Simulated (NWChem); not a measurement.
```json
[
 {"": "A", "SMILES": "[GeH3]/[CH]=C/Cl", "formula": "C2H5ClGe", "geometry optimised at": "PBE0/def2-SVP"},
 {"": "B", "SMILES": "OB(C)CF", "formula": "C2H6BFO", "geometry optimised at": "PBE-D3(BJ)/def2-SVP"},
 {"": "C", "SMILES": "O=[CH][GeH2][SiH3]", "formula": "CH6GeOSi", "geometry optimised at": "PBE0/def2-SVP"},
 {"": "D", "SMILES": "IC(F)=C", "formula": "C2H2FI", "geometry optimised at": "PBE0/def2-SVP"}
]
```

### Question
Rank by dipole moment, lowest first, as NWChem gives it at Hartree-Fock/def2-SVP; def2 core potentials past Kr. Flexible species stand in one conformer each, which need not be the lowest.

### Answer
A (1.17 D), D (1.51 D), B (1.81 D), C (2.58 D)
